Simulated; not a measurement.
Species: Lv. Configuration: [Rn] 5f14 6d10 7s2 7p3 6f1 (a chosen configuration; the ground configuration is not known). Calculated with a radial shooting solver on a logarithmic mesh with Libxc functionals: scalar-relativistic Kohn-Sham, LDA (Slater exchange, Perdew-Wang correlation), spin-polarised, spherical densities, point nucleus; open shells are filled with parallel spins first (spin-orbit coupling, left out, can overturn this in heavy ions).

Local quantities along the radius. ELF = 1/(1 + alpha^2) is the electron localisation function; alpha = (tau - tau_W)/tau_unif compares the Pauli kinetic energy density with that of the uniform gas (summed over spins). tau is taken from the large components.

```
   r/bohr * ELF (the largest magnitude, 1, reaches the edge; | marks zero)
0.0009117 |                                                      *
 0.001317 |                                                      *
 0.001903 |                                                      *
 0.002772 |                                                      *
 0.004005 |                                                     *
 0.005787 |                                                 *
 0.008428 |                               *
  0.01218 |                 *
  0.01759 |                           *
  0.02562 |                                        *
  0.03702 |                                 *
  0.05392 |                  *
  0.07791 |                                   *
   0.1126 |                             *
   0.1639 |                       *
   0.2369 |                                     *
   0.3422 |               *
   0.4985 |                                   *
   0.7202 |                        *
    1.041 |                            *
    1.516 |                            *
     2.19 |                          *
    3.164 |                                 *
    4.608 |              *
    6.658 *
    9.619 *
    14.01 |*
    20.24 |*
    29.25 *
```

On this mesh the ELF has minima near r = 0.012, 0.054, 0.14, 0.34, 0.87, 1.8 bohr, which separate the shells, and maxima near 0.026 (0.75), 0.094 (0.69), 0.24 (0.68), 0.50 (0.65), 1.3 (0.56), 3.2 (0.62).

Run time: the run behind this took 0.47 s on one thread (processor not recorded).
